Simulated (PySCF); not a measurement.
Frontier orbitals and the lowest excitations

Compound: C5H8N2O.
Numbering: `[CH3:1][O:2][c:3]1[cH:4][n:5][cH:6][n:7]1[CH3:8]` (hydrogens: H9, H10, H11 on C1; H12 on C4; H13 on C6; H14, H15, H16 on C8)

Cartesian coordinates in Å at the GFN2-xTB level; atoms count from 1:
```xyz
16
C5H8N2O angstrom
C      2.4803    0.1124    0.2479
O      1.1917    0.6581    0.0855
C      0.1929   -0.2620    0.0229
C      0.1420   -1.6283    0.0683
N     -1.1541   -2.0329   -0.0503
C     -1.8630   -0.9496   -0.1629
N     -1.0945    0.1737   -0.1286
C     -1.5124    1.5447   -0.2007
H      2.7425   -0.5399   -0.5908
H      3.1639    0.9584    0.2842
H      2.5501   -0.4581    1.1789
H      0.9328   -2.3420    0.1723
H     -2.9276   -0.9192   -0.2765
H     -1.5905    1.9784    0.7998
H     -0.7788    2.1152   -0.7703
H     -2.4830    1.6003   -0.6911
```

Level of theory: PySCF, TDDFT PBE0/def2-SVPD, vertical, gas phase, core orbitals frozen in the response.

Kohn–Sham orbitals with the atoms that hold most of them (Löwdin shares over 4%, at most four atoms; ? is withheld):

```
orbital  ε (eV)                             atoms
 LUMO+2    0.96  C1 24%, H9 12%, H11 12%, H10 10%
 LUMO+1    0.90     C6 24%, N5 19%, N7 17%, C3 9%
   LUMO    0.55                                 ?
   HOMO       ?                                 ?
 HOMO-1   -7.52            N5 65%, C4 11%, C6 10%
 HOMO-2   -7.65     N7 33%, N5 25%, C4 14%, C8 6%
 HOMO-3   -9.59      O2 38%, C1 17%, N5 9%, C3 8%
```

Problem. Give the leading atoms of the LUMO.

Solution. C8 (bonded to N and 3 H) 22%; C1 (bonded to O and 3 H) 12%; O2 (bonded to 2 C) 10%; C3 (bonded to C, N and O) 10%. By element: carbon 44% or more, oxygen 10%.

Problem. Give the leading atoms of the HOMO.

Solution. C4 (bonded to C, N and H) 22%; C3 (bonded to C, N and O) 20%; C6 (bonded to 2 N and H) 19%; O2 (bonded to 2 C) 16%. By element: carbon 62% or more, oxygen 16%.

Problem. What is the HOMO energy, and the HOMO–LUMO gap?

Solution. ε(HOMO) = -5.99 eV; the gap is 6.55 eV (0.2407 hartree).

Problem. How does S1 compare with the orbital gap of 6.55 eV?

Solution. S1 is at 5.49 eV (f = 0.0027), 1.06 eV below the gap, made of HOMO→LUMO (97%). 

Problem. One configuration dominates each of S1, S3 and S5. Which, and how do the shares of the two leading atoms of either orbital change from the occupied to the empty one?

Solution. 
- S1 (5.49 eV, f 0.0027), HOMO→LUMO (97%): C4 22% → at most 10%, C3 20% → 10%, C8 at most 17% → 22%, C1 at most 17% → 12%
- S3 (6.08 eV, f 0.175), HOMO→LUMO+1 (96%): C4 22% → at most 9%, C3 20% → 9%, C6 19% → 24%, N5 at most 17% → 19%
- S5 (6.68 eV, f 0.0038), HOMO-1→LUMO+1 (94%): N5 65% → 19%, C4 11% → at most 9%, C6 10% → 24%

Löwdin shares depend on the basis, the more so with diffuse functions.

One conformer stands for the species.

The TDDFT PBE0/def2-SVPD run behind this (16 atoms in its input) needed 39 s of wall time on one thread of Arm Neoverse V1, with a peak memory of 0.88 GiB. The host was shared with other jobs.
